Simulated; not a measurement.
Species: the nitrogen ion N4+. Configuration: 2s1 3s2 (not the ground configuration). Calculated with a radial shooting solver on a logarithmic mesh with Libxc functionals: Dirac Kohn-Sham, PBE, spin-unpolarised, spherical densities, finite nucleus; Fermi nuclear charge, rms radius 2.5582 fm.

Unscreened Slater integrals over Kohn-Sham orbitals (hartree). Large and small components are both included. Empty in this configuration: 2p1/2.

\begin{tabular}{lr}
integral & value \\ \hline
F0(3s1/2,3s1/2) & 0.42217 \\
F0(3s1/2,2s1/2) & 0.53834 \\
G0(3s1/2,2s1/2) & 0.043483 \\
F0(3s1/2,2p1/2) & 0.55151 \\
G1(3s1/2,2p1/2) & 0.054062 \\
F0(2s1/2,2s1/2) & 1.0420 \\
F0(2s1/2,2p1/2) & 1.1164 \\
G1(2s1/2,2p1/2) & 0.61916 \\
F0(2p1/2,2p1/2) & 1.2367 \\
\end{tabular}

Run time: the calculation behind this needed 0.04 s (wall time) on one thread (processor not recorded).
